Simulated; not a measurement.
Intended: C4H5 (SMILES [CH-]1[C@@H]2C[C@H]12), charge -1, singlet, geometry from GFN2-xTB (a gas-phase anion, which may not be bound at this level), the program with MP2/6-31G.

Input for the program:
Input:
```yaml
crystal:
  periodic: [true, true, true]
  atoms:
    - {symbol: C, position_ang: [-0.01348128, 1.18155902, 0.44895058]}
    - {symbol: C, position_ang: [0.00640291, -1.09047136, 0.32460397]}
    - {symbol: C, position_ang: [0.75400431, 0.06221722, -0.26521490]}
    - {symbol: C, position_ang: [-0.75049844, 0.04972316, -0.27751056]}
    - {symbol: H, position_ang: [-0.01520664, 2.09591209, -0.26903994]}
    - {symbol: H, position_ang: [-0.00145211, -1.21255464, 1.40980063]}
    - {symbol: H, position_ang: [0.01870869, -2.05397794, -0.20208349]}
    - {symbol: H, position_ang: [1.39180994, -0.01229614, -1.15053042]}
    - {symbol: H, position_ang: [-1.37242485, -0.03525157, -1.17312134]}
basis:
  gaussian:
    orbitals: 6-31G
total_charge: -1
magnetization: {spin_polarized: false}
correlation: {method: mp2}
```

It wrote (shortened):

```
Error: YAML parse error: error: line 2 column 3: crystal: missing field `lattice` (a structure is typed as `lattice` and `atoms`, a molecule's as `atoms` in Å alone, or read from a run's directory, `checkpoint`)
 --> <input>:2:3
  |
1 | crystal:
2 |   periodic: [true, true, true]
  |   ^ crystal: missing field `lattice` (a structure is typed as `lattice` and `atoms`, a molecule's as `atoms` in Å alone, or read from a run's directory, `checkpoint`)
3 |   atoms:
4 |     - {symbol: C, position_ang: [-0.01348128, 1.18155902, 0.4489505…
  |
```

**Question.** What went wrong, and how is it mended?

**Answer.** periodic was left true beside a Gaussian basis. The program stops before any SCF cycle: `Error: YAML parse error: error: line 2 column 3: crystal: missing field 'lattice' (a structure is typed as 'lattice' and 'atoms', a molecule's as 'atoms' in Å alone, or read from a run's directory, 'checkpoint')`. Mend: periodic: [false, false, false].
```diff
 crystal:
-  periodic: [true, true, true]
+  periodic: [false, false, false]
   atoms:
```
The mended run converges to -154.43468 Eh.
